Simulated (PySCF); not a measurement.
C₇H₁₂F₂O.
Z-matrix (Å and degrees, GFN2-xTB geometry), rows numbered from 1:
```
F 
C   1  1.3641
F   2  1.3648  1  103.80
O   2  1.3227  1  113.55  3   123.17
C   4  1.4542  2  116.75  1   -58.10
C   5  1.5268  4  109.98  2    99.87
C   6  1.5265  5  110.27  4   175.88
C   7  1.5255  6  110.70  5   -57.09
C   8  1.5257  7  110.31  6    57.52
C   5  1.5248  4  107.51  2  -139.34
H   2  1.1009  1  108.11  3  -114.55
H   5  1.0961  4  108.68  2   -20.64
H   6  1.0913  5  109.81  4   -62.46
H   6  1.0919  5  108.30  4    55.38
H   7  1.0925  6  109.44  5    63.56
H   7  1.0913  6  109.35  5  -178.48
H   8  1.0920  7  109.44  6   -62.90
H   8  1.0915  7  109.77  6   178.83
H   9  1.0922  8  109.41  7    62.65
H   9  1.0912  8  110.13  7  -178.97
H  10  1.0910  5  109.34  4    60.48
H  10  1.0908  5  108.27  4   -56.99
```

NICS is the negative of the GIAO shielding at a point without a nucleus: at the ring centre (0) and 1 Å above and below it (1); zz is the component along the ring normal. Level: GIAO PBE0/pcSseg-1 (PySCF, non-relativistic, gas phase) on the GFN2-xTB geometry, one conformer.

Ring bond lengths (Å), with Mayer bond orders in brackets: C5–C6 1.527 (1.02), C6–C7 1.527 (1.03), C7–C8 1.525 (1.04), C8–C9 1.526 (1.03), C9–C10 1.526 (1.03), C10–C5 1.525 (1.02).

Task: Give the NICS values of each ring in ppm.

Result: 
```
              ring                                            type  NICS(0)  NICS(1), two faces  NICS(1)zz, two faces  rms pucker (Å)  centre to ring atoms, mean (Å)
C5–C6–C7–C8–C9–C10  6-membered carbocycle; formal bonds all single     -3.4         -2.3 / -3.3             3.1 / 1.9            0.24                            1.47
```

Task: What do they say, and how far can they be read as aromaticity?

Result: 
- C5–C6–C7–C8–C9–C10: mean NICS(1)zz 2.5 ppm, near zero. C5, C6, C7, C8, C9, C10 have four or more neighbours, so the value isn't read as a sign of a π ring current.

Task: What are the shieldings of the ring atoms and their hydrogens in the same run (means over atoms taken as equivalent)?

Result: 
| atoms | environment | σ isotropic (ppm) |
| --- | --- | --- |
| C5 | sp3 carbon bound to oxygen | 109.9 |
| C6 (×2) | ring CH2 carbon | 149.3 |
| C7 (×2) | ring CH2 carbon | 158.2 |
| C8 | ring CH2 carbon | 157.7 |
| H12 | methine hydrogen | 27.50 |
| H13 (×2) | methylene hydrogen | 29.52 |
| H14 (×2) | methylene hydrogen | 30.31 |
| H15 (×2) | methylene hydrogen | 30.44 |
| H16 (×2) | methylene hydrogen | 29.88 |
| H17 | methylene hydrogen | 30.64 |
| H18 | methylene hydrogen | 30.06 |

Time and hardware: the PBE0/pcSseg-1 NMR shielding run behind this (22 atoms in its input) took 50 s on one thread (processor not recorded).
